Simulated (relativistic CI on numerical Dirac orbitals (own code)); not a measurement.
# Np LXVIII: q coefficients

Computed by Dirac-Coulomb-Breit CI, orbitals from a KLI potential per configuration, derivatives by finite differences, unscaled Slater integrals, QED left out (own radial code, finite nucleus).

CI space (outside the closed core [Ne]): 3s2.3p6.3d8, 3s2.3p5.3d9, 3s2.3p4.3d10, 3s.3p6.3d9, 3p6.3d10, 3s.3p5.3d10, 3s2.3p6.3d7.4s, 3s2.3p6.3d7.4p. Levels of other configurations are missing.

With x = (α/α₀)² − 1 an excitation energy changes as ω = ω₀ + qx; K = 2q/ω₀ is the relative enhancement. Terms are leading LS components, so labels can repeat.

Lowest level 3s2.3p6.3d8 3F_4.

| Level | ω₀ (cm⁻¹) | q (cm⁻¹) | K |
| --- | --- | --- | --- |
| 3s2.3p6.3d8 1D_2 | 100900 | 11360 | 0.225 |
| 3s2.3p6.3d8 1S_0 | 330097 | 37950 | 0.23 |
| 3s2.3p6.3d8 3F_3 | 1596448 | 1.677e+06 | 2.1 |
| 3s2.3p6.3d8 3P_2 | 1702771 | 1.683e+06 | 1.98 |
| 3s2.3p6.3d8 1G_4 | 1749846 | 1.662e+06 | 1.9 |
| 3s2.3p6.3d8 3P_1 | 1765732 | 1.699e+06 | 1.92 |
| 3s2.3p6.3d8 3F_2 | 3270655 | 3.356e+06 | 2.05 |
| 3s2.3p6.3d8 3P_0 | 3539833 | 3.377e+06 | 1.91 |
| 3s2.3p5.3d9 3F°_4 | 5617314 | 1.985e+06 | 0.707 |
| 3s2.3p5.3d9 1D°_2 | 5730394 | 2.003e+06 | 0.699 |
| 3s2.3p5.3d9 3D°_3 | 5907347 | 2.016e+06 | 0.683 |
| 3s2.3p5.3d9 1P°_1 | 6027239 | 2.029e+06 | 0.673 |
| 3s2.3p5.3d9 3D°_2 | 7381461 | 3.67e+06 | 0.994 |

At this charge energies of transitions that change n are usually good to better than 1 %, and those within a shell (Δn = 0) to a few per cent.
